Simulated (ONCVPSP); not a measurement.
**Cutoff test, protactinium, ONCV**

| Property | Result |
| --- | --- |
| Element | protactinium |
| Generator | ONCVPSP 4.0.1 |
| Type | optimised norm-conserving Vanderbilt (ONCV) |
| Functional | PBEsol |
| Relativity | scalar-relativistic |
| Frozen core | [Xe] 4f14 |
| Valence charge | 23 |
| Reference configuration | 5d10 5f2 6s2 6p6 6d1 7s1 (charge +1) |
| Partial waves | 6s+7s: rc 2.70 bohr, ncon 3, nbas 7, qcut 3.9 1/bohr, 2 projectors; 6p: rc 2.60 bohr, ncon 4, nbas 8, qcut 5.8 1/bohr, 2 projectors, debl 0.4 Ha; 5d+6d: rc 1.34 bohr, ncon 4, nbas 9, qcut 10.4 1/bohr, 2 projectors; 5f: rc 1.75 bohr, ncon 4, nbas 9, qcut 11.5 1/bohr, 2 projectors, debl 4 Ha |
| Local potential | polynomial inside 0.95 bohr (lpopt 5, dvloc0 0 Ha) |
| Core correction | Teter function fitted to the true core (icmod 2), fcfact 0.65 |

In the p channel the program set the typed energies aside and used -1.043, 0.250 Ha.

Question: For each optimised wave give the share of its norm inside rc, the residual kinetic energy above qcut (Ha) and the cutoffs (Ha) for errors of 10, 1, 0.1 and 0.01 mHa per electron.

Answer:

```
         wave  norm inside rc  residual KE  10 mHa  1 mHa  0.1 mHa  0.01 mHa
           6s           0.982      8.3e-06     2.2    3.0      6.0       7.7
           7s           0.159      4.4e-05     2.1    5.0      7.1      17.3
           6p           0.884      7.4e-08     5.1    9.7     12.1      13.8
p projector 2           0.071      2.4e-07     3.2    9.1     12.1      14.1
           5d           0.909      3.7e-06    34.3   41.4     47.0      52.1
           6d           0.038      6.8e-07    27.3   35.9     42.9      48.4
           5f           0.683      6.3e-09    34.5   42.3     48.8      54.1
f projector 2           0.099      6.1e-08    36.2   44.9     51.8      57.2
```

The occupied waves need 42 Ha and 49 Ha for 1 and 0.1 mHa. Note: ghosts flagged at negative energy: s at -360.2 eV, p at -219.1 eV; GHOST(+) flagged for s at 31.5 eV. A true bound ghost makes a file unfit for plane-wave use.

The ONCVPSP run behind this needed 6.5 s of wall time on one thread (processor not recorded).
